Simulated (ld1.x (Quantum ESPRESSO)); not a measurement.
**polonium (Po): ultrasoft pseudisation with PBE, scalar-relativistic reference atom.**

* Element: Po (Z = 84)
* Generator: ld1.x (Quantum ESPRESSO) 7.5
* Type: ultrasoft
* Functional: PBE
* Relativity: scalar-relativistic
* Frozen core: [Xe] 4f14 5d10
* Valence charge: 6
* Reference configuration: 6s2 6p3.5 (charge +0.5)
* Partial waves: 6s (bound): rcut 1.60, rcutus 1.90 bohr; 6s channel at 3.5 Ry: rcut 1.60, rcutus 1.90 bohr; 6p (bound): rcut 2.45, rcutus 2.70 bohr; 6p channel at 0.05 Ry: rcut 2.45, rcutus 2.70 bohr
* Local potential: all-electron potential smoothed inside 2.65 bohr (lloc = -2)
* Core correction: none
* Augmentation charge: built from norm-conserving waves at rcut, not smoothed further

All-electron outer shells of the reference configuration (PBE, scalar-relativistic, ld1.x):

| shell | level (eV) | outermost node (bohr) | outermost maximum (bohr) |
| --- | --- | --- | --- |
| 5d | -37.33 | 0.50 | 0.99 |
| 6s | -20.81 | 0.96 | 1.79 |
| 6p | -9.17 | 1.11 | 2.27 |

(1) Estimate the cutoffs (Ry, on a coarse ladder) from which the occupation-weighted sum of valence levels, in a spherical-Bessel basis at the reference potential, stays within 10 and 1 mRy of its value at 400 Ry.

(2) What does a ghost test show?

(3) Is the overlap operator S = 1 + Σ q|β⟩⟨β| positive definite (Bessel basis up to 400 Ry)?

(4) Tests: 6s2 6p4; 6s2 6p3; 6s2 6p2; 6s2 6p4.3; 6s2 6p0; 6s1 6p4; 6s1 6p5. Which has the largest error in its energy relative to the reference configuration, and how large is it?

## Answers

(1) 10 Ry and 21 Ry.

(2) Ghost state, extra bound levels that the all-electron valence spectrum of the same l lacks: d at -1.85 eV. A true bound ghost makes a file unfit for plane-wave use.

(3) Yes: its lowest eigenvalue is 0.23 (s channel).

(4) 6s2 6p0, with +38 meV (all-electron minus pseudo) on +82.63 eV.

Time and hardware: the calculation behind this took 1.8 s (wall time) on one thread (processor not recorded).
